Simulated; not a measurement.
Reactions of C$_{2}$H$_{9}$NOSi, SMILES `C[SiH](N)CO`.

Computed with an electronic-structure code on PBE0-D4/def2-TZVP structures; ΔE is electronic, products minus reactants. CCSD(T)/CBS adds triple-zeta CCSD(T) − MP2 to the extrapolated MP2 energy (def2 sets, frozen cores). This one scheme is used for every species. Open shells (•) are unrestricted, without spin–orbit coupling. Elements past krypton have def2 core potentials. For Br, I outer-core shells are correlated without core-valence functions, which leaves a few kJ/mol of doubt a bond. Scalar relativity is left out up to krypton. Each species was taken in one conformer, which may not be the lowest.

Order these by ΔE at CCSD(T)/CBS, lowest first. (Estimate.)
A. `C[SiH](N)CO` + H–F → `C[SiH](F)CO` + NH₃
B. `C[SiH](N)CO` + NH₃ → `C[SiH](N)N` + CH₃OH
C. `C[SiH](N)CO` + H₂O → `N[SiH](O)CO` + CH₄
D. `C[SiH](N)CO` + HBr → `N[SiH](Br)CO` + CH₄
E. `C[SiH](N)CO` → `[CH2]O`• + `C[SiH]N`•
F. `C[SiH](N)CO` + `C[Si](F)(F)I` → `C[SiH](N)I` + `C[Si](F)(F)CO`
G. `C[SiH](N)CO` + `OB(O)Cl` → `COB(O)Cl` + `N[SiH2]CO`
H. `C[SiH](N)CO` → `C[SiH2]NCO`

D (-118.0 kJ/mol), C (-107.0 kJ/mol), A (-83.9 kJ/mol), B (-70.8 kJ/mol), F (-19.1 kJ/mol), H (+33.3 kJ/mol), G (+102.0 kJ/mol), E (+357.0 kJ/mol).

Largest T1 diagnostic: 0.016, for `[CH2]O`•.

Wall times of runs on species here: PBE0-D4/def2-TZVP vibrational analysis (16 runs), 0.8 s to 4.1 min each. They ran on 2 to 4 threads of various AMD EPYC, Arm Neoverse and Intel Xeon processors (where recorded). Some shared hosts; development build.
